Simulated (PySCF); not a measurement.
Point-charge models of `C=[CH][AlH2-][O+](C)C` against its computed dipole.

Coordinates (PBE0-D3(BJ)/def2-SVP, Å) and charges (e) from the PBE0/pcSseg-1 density (PySCF):

```json
{"atom": "C1", "x": "2.902", "y": "-0.521", "z": "-0.212", "Mulliken": "-0.1992", "IAO": "-0.2779", "Hirshfeld": "-0.0992", "ESP-fitted": "-0.2666"}
{"atom": "C2", "x": "2.010", "y": "0.399", "z": "-0.617", "Mulliken": "-0.5415", "IAO": "-0.4862", "Hirshfeld": "-0.2051", "ESP-fitted": "-0.3763"}
{"atom": "Al3", "x": "0.608", "y": "1.101", "z": "0.577", "Mulliken": "+0.8234", "IAO": "+0.6192", "Hirshfeld": "+0.3433", "ESP-fitted": "+0.6804"}
{"atom": "O4", "x": "-1.012", "y": "0.144", "z": "-0.130", "Mulliken": "-0.6227", "IAO": "-0.3167", "Hirshfeld": "-0.0466", "ESP-fitted": "-0.1000"}
{"atom": "C5", "x": "-0.956", "y": "-1.268", "z": "-0.274", "Mulliken": "-0.0376", "IAO": "-0.2037", "Hirshfeld": "-0.0135", "ESP-fitted": "-0.2199"}
{"atom": "C6", "x": "-2.304", "y": "0.651", "z": "0.159", "Mulliken": "-0.0297", "IAO": "-0.2023", "Hirshfeld": "-0.0111", "ESP-fitted": "-0.3627"}
{"atom": "H7", "x": "3.704", "y": "-0.908", "z": "-0.855", "Mulliken": "+0.1087", "IAO": "+0.1316", "Hirshfeld": "+0.0346", "ESP-fitted": "+0.1276"}
{"atom": "H8", "x": "2.880", "y": "-0.933", "z": "0.807", "Mulliken": "+0.1189", "IAO": "+0.1299", "Hirshfeld": "+0.0338", "ESP-fitted": "+0.1134"}
{"atom": "H9", "x": "2.132", "y": "0.753", "z": "-1.653", "Mulliken": "+0.1101", "IAO": "+0.1338", "Hirshfeld": "+0.0249", "ESP-fitted": "+0.1205"}
{"atom": "H10", "x": "0.645", "y": "0.493", "z": "2.066", "Mulliken": "-0.2643", "IAO": "-0.2362", "Hirshfeld": "-0.2032", "ESP-fitted": "-0.3012"}
{"atom": "H11", "x": "0.060", "y": "2.595", "z": "0.375", "Mulliken": "-0.2979", "IAO": "-0.2329", "Hirshfeld": "-0.1973", "ESP-fitted": "-0.3187"}
{"atom": "H12", "x": "-1.618", "y": "-1.580", "z": "-1.096", "Mulliken": "+0.1260", "IAO": "+0.1476", "Hirshfeld": "+0.0547", "ESP-fitted": "+0.1340"}
{"atom": "H13", "x": "-1.259", "y": "-1.761", "z": "0.664", "Mulliken": "+0.1278", "IAO": "+0.1446", "Hirshfeld": "+0.0542", "ESP-fitted": "+0.1306"}
{"atom": "H14", "x": "0.084", "y": "-1.524", "z": "-0.512", "Mulliken": "+0.1664", "IAO": "+0.1787", "Hirshfeld": "+0.0566", "ESP-fitted": "+0.1281"}
{"atom": "H15", "x": "-2.673", "y": "0.247", "z": "1.117", "Mulliken": "+0.1283", "IAO": "+0.1440", "Hirshfeld": "+0.0554", "ESP-fitted": "+0.1591"}
{"atom": "H16", "x": "-2.214", "y": "1.742", "z": "0.226", "Mulliken": "+0.1582", "IAO": "+0.1787", "Hirshfeld": "+0.0631", "ESP-fitted": "+0.1857"}
{"atom": "H17", "x": "-2.997", "y": "0.381", "z": "-0.653", "Mulliken": "+0.1251", "IAO": "+0.1479", "Hirshfeld": "+0.0551", "ESP-fitted": "+0.1661"}
```

Problem. Form Σ q r in debye for every column and set it beside the full dipole.

Solution. The full density gives (-3.99, -2.68, -1.39) D, 5.01 D in size; dipole vectors point from the negative to the positive end.

```
    scheme     μx     μy     μz  size (D)  share of the full size (%)  angle to the full dipole (°)
  Mulliken  -5.09  -2.98   0.29      5.90                         118                            19
       IAO  -5.16  -2.42  -0.37      5.72                         114                            15
 Hirshfeld  -4.20  -2.06  -0.94      4.77                          95                             9
ESP-fitted  -3.99  -2.65  -1.33      4.97                          99                             1
```

Problem. Which set comes closest?

Solution. Length of the difference vector: ESP-fitted 0.07 D, Hirshfeld 0.79 D, IAO 1.58 D, Mulliken 2.03 D. Closest: ESP-fitted. 

Problem. What is left for the Hirshfeld atoms' own dipoles?

Solution. The shares of the density sum to the whole, so what Σ q r misses lies in dipoles about the nuclei. The atomic dipoles sum to (-3.99, -2.68, -1.39) − (-4.20, -2.06, -0.94) = (0.21, -0.62, -0.45) D, 0.79 D in size.

Problem. With the origin at the mean of the coordinates, (0.000, 0.001, -0.001) Å, which are the largest single terms, by size, of the ESP-fitted dipole along the direction of the full one?

Solution. Al3 -4.04, C2 +2.97, C1 +2.53, C6 -2.52, H11 +2.36 D; all 17 atoms together +4.97 D. The single terms depend on the origin, their sum doesn't.

Problem. Give the size of the full dipole in other units.

Solution. 5.01 D = 1.970 au = 1.042 e·Å = 16.70 × 10⁻³⁰ C·m.

Isolated species at its PBE0-D3(BJ)/def2-SVP geometry (one conformer only).

Conformer computed: `[CH2:1]=[CH:2][AlH2-:3][O+:4]([CH3:5])[CH3:6]`: C1–C2–Al3–O4 -105°, C2–Al3–O4–C5 52°.

Time and hardware: the PBE0/pcSseg-1 NMR shielding run behind this (17 atoms in its input) took 29 s (wall time) on one thread (processor not recorded).
